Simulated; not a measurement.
C₁₆H₁₈CrF₁₂N₂O₄⁺, that is Cr(tmeda)(hfac)2 with one electron fewer. Charge 1, multiplicity 4. Geometry r2SCAN-D4/def2-SVP, that of the neutral quintet; atoms count from 1.

Cartesian coordinates in Å:
```
Cr -0.1040 -0.1671 -0.0782
N 0.1002 -1.5309 1.5992
C 1.5050 -1.9186 1.8201
C -0.4234 -0.9189 2.8361
C -0.7290 -2.6858 1.1859
C -0.4966 -3.0234 -0.2786
N -0.8459 -1.8749 -1.1479
C -2.3045 -1.7746 -1.3569
C -0.1936 -1.9898 -2.4682
H 1.5783 -2.6215 2.6711
H 2.0908 -1.0172 2.0503
H 1.9372 -2.3745 0.9217
H -0.3649 -1.6372 3.6749
H -1.4590 -0.5964 2.6781
H 0.1794 -0.0307 3.0706
H -1.7810 -2.4053 1.3499
H -0.5178 -3.5679 1.8219
H -1.0802 -3.9197 -0.5645
H 0.5654 -3.2568 -0.4531
H -2.6613 -2.6496 -1.9310
H -2.5134 -0.8546 -1.9195
H -2.8344 -1.7055 -0.4006
H -0.5693 -2.8817 -3.0024
H -0.4245 -1.0858 -3.0481
H 0.8934 -2.0515 -2.3425
O 0.6551 1.3070 0.9454
C 1.7534 1.9011 0.6508
C 1.8444 3.2936 1.2545
F 1.8254 3.2194 2.5976
F 0.7962 4.0364 0.8781
F 2.9644 3.9356 0.8962
C 2.8098 1.3820 -0.1065
C 2.7191 0.1170 -0.6913
C 3.9380 -0.5426 -1.3079
F 3.6720 -0.9840 -2.5468
F 4.2939 -1.6205 -0.5744
F 4.9948 0.2734 -1.3734
O 1.6773 -0.6313 -0.7419
H 3.7249 1.9619 -0.2162
O -1.8905 0.2117 0.5730
C -2.4532 1.3773 0.4206
C -3.6211 1.5798 1.3517
F -3.2499 1.4147 2.6390
F -4.5851 0.6640 1.1139
F -4.1756 2.7926 1.2383
C -2.0553 2.3629 -0.4791
C -1.0264 2.1241 -1.4011
C -0.4501 3.2439 -2.2346
F 0.8495 3.4393 -1.9222
F -1.0917 4.4071 -2.0537
F -0.4924 2.9516 -3.5460
O -0.4398 0.9807 -1.6021
H -2.5342 3.3409 -0.4500
```

Single mean-field runs in def2-SVP are fitted with def2-universal-jkfit.

**Question.** Estimate the Mulliken populations of the heavy atoms from the PBE0/def2-SVP orbitals of the program.

**Answer.** 
```tsv
atom	charge (e)	spin (α − β)	d electrons
Cr1	0.77	3.18	4.29
N2	-0.54	-0.07	–
C3	0.05	0.00	–
C4	0.05	0.00	–
C5	0.08	0.00	–
C6	0.08	0.00	–
N7	-0.54	-0.07	–
C8	0.06	0.00	–
C9	0.05	0.00	–
O26	-0.39	-0.02	–
C27	0.10	0.02	–
C28	0.64	0.00	–
F29	-0.17	0.00	–
F30	-0.16	0.00	–
F31	-0.16	0.00	–
C32	-0.07	0.01	–
C33	0.12	0.01	–
C34	0.64	0.00	–
F35	-0.16	0.00	–
F36	-0.17	0.00	–
F37	-0.15	0.00	–
O38	-0.39	-0.03	–
O40	-0.41	-0.03	–
C41	0.14	0.01	–
C42	0.64	0.00	–
F43	-0.17	0.00	–
F44	-0.17	0.00	–
F45	-0.15	0.00	–
C46	-0.07	0.01	–
C47	0.12	0.01	–
C48	0.65	0.00	–
F49	-0.17	0.00	–
F50	-0.16	0.00	–
F51	-0.16	0.00	–
O52	-0.39	-0.01	–
```
Mulliken values depend strongly on the basis.

**Question.** Where does the spin sit?

**Answer.** Summed by element: Cr 3.18, N -0.14, C 0.07, H -0.01, O -0.10, F 0.00, of 3 unpaired in all. Largest on single atoms: Cr1 3.18, N7 -0.07, N2 -0.07.

**Question.** And the Mayer bond orders between heavy atoms (over 0.3)?

**Answer.** Cr1–N2 0.54 (2.17 Å); Cr1–N7 0.55 (2.15 Å); Cr1–O26 0.61 (1.95 Å); Cr1–O38 0.59 (1.96 Å); Cr1–O40 0.61 (1.94 Å); Cr1–O52 0.63 (1.94 Å); N2–C3 0.89 (1.47 Å); N2–C4 0.89 (1.48 Å); N2–C5 0.89 (1.48 Å); C5–C6 1.08 (1.52 Å); C6–N7 0.89 (1.48 Å); N7–C8 0.89 (1.48 Å); N7–C9 0.89 (1.48 Å); O26–C27 1.39 (1.28 Å); C27–C28 0.93 (1.52 Å); C27–C32 1.34 (1.40 Å); C28–F29 1.14 (1.35 Å); C28–F30 1.12 (1.34 Å); C28–F31 1.14 (1.34 Å); C32–C33 1.34 (1.40 Å); C33–C34 0.93 (1.52 Å); C33–O38 1.40 (1.28 Å); C34–F35 1.13 (1.34 Å); C34–F36 1.12 (1.35 Å); C34–F37 1.15 (1.34 Å); O40–C41 1.37 (1.30 Å); C41–C42 0.94 (1.51 Å); C41–C46 1.35 (1.39 Å); C42–F43 1.11 (1.35 Å); C42–F44 1.13 (1.35 Å); C42–F45 1.15 (1.34 Å); C46–C47 1.34 (1.40 Å); C47–C48 0.93 (1.51 Å); C47–O52 1.37 (1.30 Å); C48–F49 1.10 (1.35 Å); C48–F50 1.14 (1.34 Å); C48–F51 1.14 (1.34 Å).
